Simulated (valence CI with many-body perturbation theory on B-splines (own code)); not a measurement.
# Cm15+: key properties

Method: configuration interaction combined with many-body perturbation theory (CI+MBPT): three valence electrons over a frozen Dirac-Fock core [Xe] 4f14 5d10, a basis of 7 s, 7 p, 7 d, 7 f, 4 g, 2 h functions for each j, with the one-electron correlation potential Σ1, the two-electron term Σ2, the three-electron term Σ3, Breit, model QED; selected CI, second order for the rest, scaled by the run's own slope (own B-spline code, finite nucleus).

No measured levels were compared; by estimate terms of the open shell hold to a few per cent of their energy, and close levels can change places; configurations with another count of f electrons can be misplaced by thousands of cm⁻¹. The lowest computed level is not the ground level that NIST lists (2F°5/2, for many ions itself from theory).

Levels are named by their leading jj configuration (3d3/2^4 stands for four electrons in 3d with j = 3/2), which in mixed levels can hold well under half, so a name can repeat and another be missing.

Rates and lifetimes use the calculated energies. Strong lines usually hold to 10 to 20 %, long lifetimes can be off by a factor of two.

(1) What is the ground level?

(2) What is the ionisation energy?

(3) Where does the other parity begin?

(4) How well does LS coupling describe the low levels?

(5) Among levels below 768040 cm⁻¹, which E1 lines absorb most strongly from the ground level?

Results:

(1) (6s^2 6p1/2) J=1/2, composition 99 % 6s2 6p 2P°, g = 0.665.

(2) 269.2 eV; NIST lists 272 ± 14 eV (theoretical).

(3) At (6s 6p1/2^2) J=1/2, 218610 cm⁻¹.

(4) Among the lowest 20 levels the leading LS term, summed over configurations, holds 70 % on average. For single configurations the figures are 68 % in LS and 87 % in jj coupling. Terms mix most in the J = 5/2 level at 250910 cm⁻¹, where the leading one holds 25 %.

(5) to (6s^2 6d3/2) J=3/2 at 18.94 nm, f = 1.44; to (6s 6p1/2 6p3/2) J=1/2 at 23.87 nm, f = 0.583; to (6s 6p1/2 6p3/2) J=3/2 at 24.33 nm, f = 0.536.

Timing: the calculation behind this needed 2.3 min on one thread of Intel Xeon at 2.3 GHz. The host was shared with other jobs, which can slow a run.
